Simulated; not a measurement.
Results of a calculation; reference values are marked as such.
All-electron atom: Au2+ in [Xe] 4f14 5d9 (the NIST ground configuration).

Code: a radial shooting solver on a logarithmic mesh with Libxc functionals. Model: scalar-relativistic Kohn-Sham, B86b exchange with PBE correlation, spin-polarised, spherical densities, point nucleus; open shells are filled with parallel spins first (spin-orbit coupling, left out, can overturn this in heavy ions).

Energy parts (eV):
part                       energy
total                  -517345.84
kinetic                 579019.94
electron-nucleus      -1285800.08
Hartree                 199311.91
exchange-correlation     -9877.61

Orbitals (lengths in bohr, moments of r in powers of bohr; r(max) is where P^2 peaks):
orbital,occ.,eigenvalue (eV),<r^2>,r(max)
1s up,1,-80816.95,0.0003929,0.01041
1s down,1,-80816.95,0.0003929,0.01041
2s up,1,-14276.78,0.005991,0.06015
2s down,1,-14276.70,0.005991,0.06015
2p up,3,-12342.91,0.005046,0.04981
2p down,3,-12342.85,0.005046,0.04981
3s up,1,-3386.325,0.03864,0.1696
3s down,1,-3386.298,0.03864,0.1696
3p up,3,-2825.522,0.03974,0.1690
3p down,3,-2825.491,0.03973,0.1690
3d up,5,-2227.153,0.03292,0.1376
3d down,5,-2227.099,0.03292,0.1376
4s up,1,-752.1130,0.1869,0.3826
4s down,1,-752.0407,0.1869,0.3826
4p up,3,-568.2648,0.2136,0.4028
4p down,3,-568.1983,0.2136,0.4028
4d up,5,-347.7093,0.2427,0.4103
4d down,5,-347.6327,0.2427,0.4103
4f up,7,-102.9079,0.3016,0.3756
4f down,7,-102.7980,0.3010,0.3756
5s up,1,-130.2685,0.9629,0.8481
5s down,1,-129.7730,0.9608,0.8474
5p up,3,-81.6120,1.292,0.9528
5p down,3,-80.9996,1.290,0.9517
5d up,5,-27.6771,2.610,1.201
5d down,4,-27.0058,2.632,1.200
6s up,0,-22.9691,6.582,2.130
6s down,0,-22.5633,6.674,2.140
6p up,0,-14.7206,10.72,2.692
6p down,0,-14.4662,10.91,2.713

The highest occupied level is 5d down at -27.006 eV. The density falls to 0.001 e/bohr^3 at r = 3.50 bohr.

The calculation behind this took 0.34 s on one thread (processor not recorded).
